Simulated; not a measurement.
Pa18+, 73 electrons, occupied as [Xe] 4f14 5d5 (the NIST ground configuration).

All-electron calculation, scalar-relativistic Kohn-Sham, PBE, spin-polarised, spherical densities, finite nucleus; open shells are filled with parallel spins first (spin-orbit coupling, left out, can overturn this in heavy ions); Fermi nuclear charge, rms radius 5.6995 fm. Program: a radial shooting solver on a logarithmic mesh with Libxc functionals.

Energy parts (eV):
| part | energy |
|---|---|
| total | -736990.60 |
| kinetic | 862260.13 |
| electron-nucleus | -1834959.49 |
| Hartree | 247927.78 |
| exchange-correlation | -12219.02 |

Orbitals (lengths in bohr, moments of r in powers of bohr; <r^-3> diverges for s and p1/2):
| orbital | occ. | eigenvalue (eV) | <r^-3> | <r> | <r^4> |
|---|---|---|---|---|---|
| 1s up | 1 | -113257.3 | - | 0.01388 | 2.077e-07 |
| 1s down | 1 | -113257.3 | - | 0.01388 | 2.077e-07 |
| 2s up | 1 | -21389.50 | - | 0.05827 | 0.00002859 |
| 2s down | 1 | -21388.28 | - | 0.05827 | 0.00002859 |
| 2p up | 3 | -17909.56 | 45350 | 0.05412 | 0.00002572 |
| 2p down | 3 | -17908.51 | 45350 | 0.05412 | 0.00002572 |
| 3s up | 1 | -5649.789 | - | 0.1503 | 0.001008 |
| 3s down | 1 | -5649.267 | - | 0.1503 | 0.001008 |
| 3p up | 3 | -4680.207 | 10960 | 0.1542 | 0.001192 |
| 3p down | 3 | -4679.634 | 10960 | 0.1542 | 0.001191 |
| 3d up | 5 | -3822.721 | 1231 | 0.1402 | 0.0009182 |
| 3d down | 5 | -3821.792 | 1231 | 0.1402 | 0.0009181 |
| 4s up | 1 | -1693.281 | - | 0.3253 | 0.02037 |
| 4s down | 1 | -1692.164 | - | 0.3254 | 0.02036 |
| 4p up | 3 | -1375.321 | 2880 | 0.3496 | 0.02802 |
| 4p down | 3 | -1374.275 | 2878 | 0.3495 | 0.02795 |
| 4d up | 5 | -1049.965 | 294.8 | 0.3625 | 0.03506 |
| 4d down | 5 | -1048.713 | 294.9 | 0.3623 | 0.03486 |
| 4f up | 7 | -703.6682 | 65.87 | 0.3585 | 0.03988 |
| 4f down | 7 | -702.2795 | 66.02 | 0.3578 | 0.03930 |
| 5s up | 1 | -634.5494 | - | 0.6642 | 0.3319 |
| 5s down | 1 | -628.4944 | - | 0.6617 | 0.3281 |
| 5p up | 3 | -531.4628 | 744.5 | 0.7324 | 0.4957 |
| 5p down | 3 | -524.5330 | 753.7 | 0.7307 | 0.4939 |
| 5d up | 5 | -417.9923 | 69.75 | 0.8171 | 0.7917 |
| 5d down | 0 | -410.7668 | 70.04 | 0.8178 | 0.7997 |

The highest occupied level is 5d up at -417.99 eV. The density falls to 0.001 e/bohr^3 at r = 1.85 bohr. Spin moment in Bohr magnetons: 5. Summed over all electrons, <r^2> = 13.47 bohr^2, which gives a Langevin (diamagnetic) susceptibility term of -10.7 x 10^-6 cm^3/mol.

The run behind this took 0.27 s on one thread (processor not recorded).
